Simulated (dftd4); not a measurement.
C4H12F2In2, singlet, at a GFN2-xTB geometry (such geometries of metal compounds can be far from the true shape); D4 for r2scan run with dftd4.

The dftd4 input:
```
$ dftd4 mol.xyz --func r2scan --charge 0 --json dftd4.json --noedisp --property

# file mol.xyz
20

In     1.79035788     0.02237024     0.00445759
In    -1.79104064    -0.02226918    -0.00484948
F     -0.02193029     1.43187492    -0.00111570
C      2.17217917     0.03597530     2.19858615
H      1.95626917    -0.96025016     2.57440356
H      1.48250899     0.76045410     2.62248866
H      3.20046094     0.31195109     2.41309756
C      2.17228352     0.01943389    -2.18983327
H      1.94302895    -0.97601828    -2.55982747
H      3.20421780     0.28028559    -2.40597769
H      1.49241008     0.75052734    -2.61828776
F      0.02157784    -1.43220082     0.00920110
C     -2.18397956    -0.02045152     2.18739551
H     -3.20134597    -0.33560686     2.40053689
H     -2.01096435     0.98841742     2.55161055
H     -1.46755351    -0.71068089     2.62405194
C     -2.15680620    -0.03527045    -2.20189864
H     -1.45667753    -0.75230007    -2.62148869
H     -1.94713002     0.96368677    -2.57416410
H     -3.18065827    -0.32060784    -2.42550740
```

Output, abridged:

```
                    ____  _____ _____     ____  _  _
      -------------|  _ \|  ___|_   _|---|  _ \| || |------------
     |             | | | | |_    | | ___ | | | | || |_           |
     |             | |_| |  _|   | ||___|| |_| |__   _|          |
     |             |____/|_|     |_|     |____/   |_|            |
     |             ===================================           |
     |            E. Caldeweyher, S. Ehlert & S. Grimme          |
     |          Mulliken Center for Theoretical Chemistry        |
     |                    University of Bonn                     |
      -----------------------------------------------------------

Rational (Becke-Johnson) damping: r2scan-D4-ATM
---------------------
  s6         1.0000
  s8         0.6019
  s9         1.0000
  a1         0.5156
  a2         5.7734
 alp        16.0000
--------------------

Atomic data, radii in Ångström:
------------------------------------------------------
   Z          R(cov)      r4/r2   hardness         EN
------------------------------------------------------
  49 In       1.7067     3.7153     0.2878     1.7800
   9 F        0.8533     1.2638     0.6693     3.9800
   6 C        1.0000     1.6431     0.4220     2.5500
   1 H        0.4267     1.0622     0.4726     2.2000
------------------------------------------------------

Atomic reference systems (in atomic units):
----------------------------------------------------------------------------
   Z        #      CN     q+Z       C6(AA)   #      CN     q+Z       C6(AA)
----------------------------------------------------------------------------
  49 In     1  0.0000 21.0000     775.8850   2  0.8872 21.0639     675.5841
            3  1.7850 21.1081     409.7734   4  2.7042 21.1417     286.6101
   9 F      1  0.0000  9.0000       9.7374   2  0.7408  8.7523      11.7796
   6 C      1  0.0000  6.0000      49.3833   2  0.9189  5.8288      52.1688
            3  1.9079  5.8579      35.6972   4  2.8312  5.7775      35.8445
            5  3.7487  5.7435      28.6317   6  2.9183  5.8956      32.2504
            7  0.8556  6.2103      25.6194
   1 H      1  0.0000  1.0000       7.6362   2  0.8942  1.0000       3.0374
----------------------------------------------------------------------------

Atomic properties (in atomic units):
----------------------------------------------------------------------------
     #    Z              CN          q      C6(AA)        C8(AA)   alpha(0)
----------------------------------------------------------------------------
     1   49 In       3.1888     0.4700    271.8050    40193.3512    30.9905
     2   49 In       3.1885     0.4699    271.8078    40193.7670    30.9907
     3    9 F        1.1980    -0.3187     12.5745      215.1647     4.0836
     4    6 C        3.6205    -0.3413     31.5223      911.6791     8.1795
     5    1 H        0.9258     0.0901      1.8777       22.6980     2.1428
     6    1 H        0.9262     0.0934      1.8465       22.3212     2.1249
     7    1 H        0.9254     0.0822      1.9561       23.6460     2.1871
     8    6 C        3.6204    -0.3414     31.5231      911.7043     8.1797
     9    1 H        0.9258     0.0902      1.8770       22.6900     2.1424
    10    1 H        0.9254     0.0822      1.9564       23.6495     2.1873
    11    1 H        0.9262     0.0933      1.8475       22.3333     2.1255
    12    9 F        1.1976    -0.3188     12.5753      215.1795     4.0838
    13    6 C        3.6204    -0.3412     31.5201      911.6173     8.1793
    14    1 H        0.9253     0.0823      1.9556       23.6395     2.1868
    15    1 H        0.9258     0.0899      1.8802       22.7280     2.1442
    16    1 H        0.9262     0.0935      1.8450       22.3027     2.1241
    17    6 C        3.6204    -0.3413     31.5209      911.6391     8.1794
    18    1 H        0.9262     0.0934      1.8464       22.3195     2.1249
    19    1 H        0.9258     0.0901      1.8782       22.7047     2.1431
    20    1 H        0.9253     0.0822      1.9559       23.6437     2.1870
----------------------------------------------------------------------------

Molecular properties (in atomic units):
----------------------------------------
 molecular C6                6133.0087
 molecular C8              364842.8534
----------------------------------------

Dispersion energy:      -4.5157632354938E-03 Eh

[Info] JSON dump of results written to 'dftd4.json'
```
